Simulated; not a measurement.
Problem. These are the eigenvalues of the occupied orbitals of an atom or ion with whole-number occupations (eV). Method: scalar-relativistic Kohn-Sham, PBEsol, spin-polarised, spherical densities, finite nucleus; Fermi nuclear charge, rms radius of each element as measured or else 0.836 A^(1/3) + 0.57 fm; computed with a radial shooting solver on a logarithmic mesh with Libxc functionals.

1s down: -132035.3
1s up: -132035.3
2s up: -25218.22
2s down: -25218.17
2p up: -20556.47
2p down: -20556.42
3s up: -6488.658
3s down: -6487.904
3p up: -5210.271
3p down: -5209.478
3d up: -4187.037
3d down: -4186.400
4s up: -1716.616
4s down: -1716.100
4p up: -1299.707
4p down: -1299.258
4d up: -910.5097
4d down: -910.0094
4f up: -509.4786
4f down: -508.7243
5s up: -404.7694
5s down: -402.3782
5p up: -272.5801
5p down: -269.5457
5d up: -141.6935
5d down: -138.1229
6s up: -73.3417
6s down: -69.9066
6p up: -41.6589
6p down: -38.9125
5f up: -23.0050
5f down: -19.3922
6d up: -15.1787

Which element is it, and in what charge state? The configuration may be excited. Open shells, if any, are filled with parallel spins first.

Solution. Z = 97, berkelium, charge +2: Bk2+ in [Rn] 5f8 6d1. The list shows which subshells hold electrons but not how many an open one holds; the 1s level, -4852.2 hartree, gives Z - s = 98.5 by -(Z - s)^2/2, which with screening and relativity narrows Z to a few neighbours, and the depths of the outer levels then fix element, charge and occupations together.

Timing: the calculation behind this needed 0.37 s on one thread (processor not recorded).
